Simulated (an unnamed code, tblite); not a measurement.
Removing and adding an electron: Ga(PH3)Et3 (C₆H₁₈GaP). Charge 0, multiplicity 1. Geometry: r2SCAN-D4/def2-SVP. The unnamed code, gas phase; energy differences of separate SCF runs; the oxidised species was run as a doublet alone; the reduced species was run as a doublet alone.

Cartesian coordinates in Å:
```
Ga 0.172 0.458 -0.247
P -0.653 -1.743 0.943
H -1.399 -1.669 2.151
H 0.289 -2.714 1.385
H -1.518 -2.644 0.263
C 1.884 -0.298 -0.946
C 1.714 -1.440 -1.950
H 2.518 -0.620 -0.098
H 2.440 0.534 -1.419
H 2.676 -1.838 -2.321
H 1.167 -2.297 -1.514
H 1.134 -1.121 -2.833
C 0.220 1.592 1.397
C 1.216 1.129 2.462
H -0.798 1.665 1.824
H 0.470 2.622 1.076
H 1.223 1.776 3.359
H 0.995 0.104 2.817
H 2.247 1.106 2.072
C -1.382 0.630 -1.491
C -2.731 0.842 -0.800
H -1.422 -0.254 -2.155
H -1.170 1.484 -2.163
H -3.572 0.935 -1.512
H -2.985 0.005 -0.123
H -2.731 1.754 -0.179
```

The xTB rows come from tblite. LC-ωPBE has ω = 0.4 bohr⁻¹. HOMO above LUMO, or a gap near zero within one spin, warns that the state may not be the lowest or that an electron is smeared out.

```json
{"level": "GFN1-xTB", "−HOMO (eV)": "10.32", "vertical IE (eV)": "12.61", "−LUMO (eV)": "6.06", "vertical EA (eV)": "2.95", "HOMO–LUMO gap (eV)": "4.25", "IE − EA (eV)": "9.66", "remarks": "–"}
{"level": "GFN2-xTB", "−HOMO (eV)": "9.57", "vertical IE (eV)": "11.87", "−LUMO (eV)": "6.17", "vertical EA (eV)": "3.57", "HOMO–LUMO gap (eV)": "3.40", "IE − EA (eV)": "8.30", "remarks": "–"}
{"level": "PBE-D4/def2-TZVP", "−HOMO (eV)": "5.34", "vertical IE (eV)": "–", "−LUMO (eV)": "0.95", "vertical EA (eV)": "-1.27", "HOMO–LUMO gap (eV)": "4.38", "IE − EA (eV)": "–", "remarks": "HOMO above zero (-1 doublet), gap within one spin near zero (-1 doublet)"}
{"level": "PBE0-D4/def2-TZVP", "−HOMO (eV)": "6.50", "vertical IE (eV)": "8.16", "−LUMO (eV)": "0.05", "vertical EA (eV)": "-1.47", "HOMO–LUMO gap (eV)": "6.45", "IE − EA (eV)": "9.63", "remarks": "HOMO above zero (-1 doublet)"}
{"level": "LC-ωPBE/def2-TZVP", "−HOMO (eV)": "9.14", "vertical IE (eV)": "8.54", "−LUMO (eV)": "-2.22", "vertical EA (eV)": "-1.69", "HOMO–LUMO gap (eV)": "11.36", "IE − EA (eV)": "10.22", "remarks": "HOMO above zero (-1 doublet)"}
```

Run but left out: PBE-D4/def2-TZVP (charge +1 doublet: an occupied level 0.27 eV above an empty one).   A HOMO above zero means that the electron is unbound at that level or that self-interaction error raises the level; the energy of removing that electron tells which. Raw xTB energy differences between charge states are shifted by several eV; the methods need an empirical correction for them. Sets without diffuse functions give affinities that are too small. A negative affinity means that the extra electron isn't bound; its size then hangs on the basis.

Wall-clock times with 26 atoms in the input: PBE-D4/def2-TZVP single point in the unnamed code (2 runs), 4.7 to 30 s each on 4 threads; LC-wPBE/def2-TZVP single point in the unnamed code (3 runs), 7 to 35 s each on 4 threads; PBE0-D4/def2-TZVP single point in the unnamed code (3 runs), 16 s to 2.6 min each on 4 threads. They ran on Intel Xeon Platinum 8488C. The times give a sense of scale, and aren't a controlled comparison. The hosts were shared with other jobs. The unnamed code was a development build.
